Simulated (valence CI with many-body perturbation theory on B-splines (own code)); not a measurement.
## Hyperfine factors and g values of Hs LIX

Computed by configuration interaction combined with many-body perturbation theory (CI+MBPT): four valence electrons over a frozen Dirac-Fock core [Kr] 4d10, radial functions for each j: 8 s, 8 p, 9 d, 9 f, 6 g, 3 h, 2 i, with the one-electron correlation potential Σ1, the two-electron term Σ2, the three-electron term Σ3, Breit, model QED; selected CI, second order for the rest (own B-spline code, finite nucleus).

The last digits are not significant, and no measured levels were compared; by estimate large intervals hold to a few tenths of a per cent, small ones and those within an open d or f shell to about a per cent. Core correlation moves these levels by up to 15000 cm⁻¹, and in measured spectra 5 to 20 % of such shifts remained as error; rates that hang on mixing are uncertain with them. Only levels of the ground parity were solved; by the run's estimate the other parity begins above the list, which can be wrong where configurations are misplaced. The start configuration was taken from a lighter ion of the sequence.

A/g_I is the dipole constant over the nuclear g factor μ/I (μ in nuclear magnetons, uniformly magnetised nucleus), B/Q the quadrupole constant per barn. Both hold the static response of the core; the bare values leave it out. Large factors of s and p1/2 electrons are usually good to 5 to 10 %; those of open d and f shells near neutrality can be off by tens of per cent, and small factors of p3/2, d and f electrons come from cancelling terms and can be off by a factor of two or in sign, in half-filled shells by more. B is blank for J = 1/2, where it vanishes, and for nearly pure S terms. Energies count from the lowest level. Levels with J = 0 are left out.

Levels are named by their leading jj configuration (3d3/2^4 stands for four electrons in 3d with j = 3/2), which in mixed levels can hold well under half, so a name can repeat and another be missing. Letters in brackets count levels of one name in rising energy.

```csv
Level,E (cm⁻¹),g,A/g_I (MHz),A/g_I bare,B/Q (MHz/b),B/Q bare
(4f5/2^4) J=4,0,0.791,25700,25000,-20600,-18700
(4f5/2^4) J=2,55948,0.849,24700,24600,17000,15400
(4f5/2^3 4f7/2) J=5 [a],252670,0.946,19600,19800,-14400,-13100
(4f5/2^3 4f7/2) J=4 [a],284070,0.941,20600,21000,-18600,-16700
(4f5/2^3 4f7/2) J=1 [a],298830,0.277,48400,45500,3880,3450
(4f5/2^3 4f7/2) J=6 [a],304480,0.959,19500,19800,44.2,-102
(4f5/2^3 4f7/2) J=7,311350,0.974,19100,19600,14300,12600
(4f5/2^3 4f7/2) J=3 [a],314090,0.937,20900,21300,-18200,-16300
(4f5/2^3 4f7/2) J=8,315960,0.986,18800,19400,29000,25600
(4f5/2^3 4f7/2) J=2 [a],318190,0.784,26700,26200,-8110,-7140
(4f5/2^3 4f7/2) J=3 [b],326020,1.070,14800,15600,20900,18700
(4f5/2^3 4f7/2) J=2 [b],340540,1.271,7520,9550,-8400,-7940
(4f5/2^3 4f7/2) J=5 [b],361790,1.037,16500,17300,4570,3610
(4f5/2^3 4f7/2) J=4 [b],395840,1.097,14000,15100,26400,23500
(4f5/2^3 4f7/2) J=1 [b],422880,1.491,-4120,-1500,6980,6180
(4f5/2^3 4f7/2) J=4 [c],450890,1.062,15600,16500,8480,7450
(4f5/2^3 4f7/2) J=6 [b],451720,1.034,16900,17700,29800,26400
(4f5/2^3 4f7/2) J=5 [c],483420,1.079,15500,16600,46700,41900
(4f5/2^3 4f7/2) J=3 [c],484140,1.119,13000,14100,4640,3960
(4f5/2^3 4f7/2) J=2 [c],485490,1.222,8070,9600,21500,19300
(4f5/2^2 4f7/2^2) J=6 [a],535390,1.019,16400,16900,-7860,-7190
(4f5/2^2 4f7/2^2) J=7 [a],565040,1.042,16000,16800,2860,2330
(4f5/2^2 4f7/2^2) J=8 [a],577000,1.052,15900,16700,14600,12600
(4f5/2^2 4f7/2^2) J=4 [a],584400,0.993,18500,19100,-18100,-16100
(4f5/2^2 4f7/2^2) J=5 [a],586190,1.076,14100,14900,-7090,-6630
(4f5/2^2 4f7/2^2) J=2 [a],593730,0.978,18700,19100,3250,2750
(4f5/2^2 4f7/2^2) J=3 [a],597830,0.960,19200,19500,-13800,-12300
(4f5/2^2 4f7/2^2) J=1 [a],609000,1.002,18200,18900,-2440,-2270
(4f5/2^2 4f7/2^2) J=2 [b],611700,1.321,3780,5720,2440,2180
(4f5/2^2 4f7/2^2) J=9,612670,1.028,16700,17400,41500,37000
(4f5/2^2 4f7/2^2) J=8 [b],618630,1.007,17400,18000,22000,19900
(4f5/2^2 4f7/2^2) J=4 [b],622910,1.200,8900,10300,5170,4210
(4f5/2^2 4f7/2^2) J=6 [b],633390,1.024,16900,17500,228,177
(4f5/2^2 4f7/2^2) J=5 [b],633660,1.028,17200,18000,-5630,-5040
(4f5/2^2 4f7/2^2) J=2 [c],635230,0.721,30300,29600,1560,1670
(4f5/2^2 4f7/2^2) J=4 [c],638720,1.083,13100,13800,17100,15400
(4f5/2^2 4f7/2^2) J=3 [b],644600,1.150,10700,11800,10800,9740
(4f5/2^2 4f7/2^2) J=7 [b],645200,1.030,17000,17800,13300,11900
```

Cost: the calculation behind this took 4.2 min (wall time) on one thread of Arm Neoverse V1. The host was shared, so the time is rough.
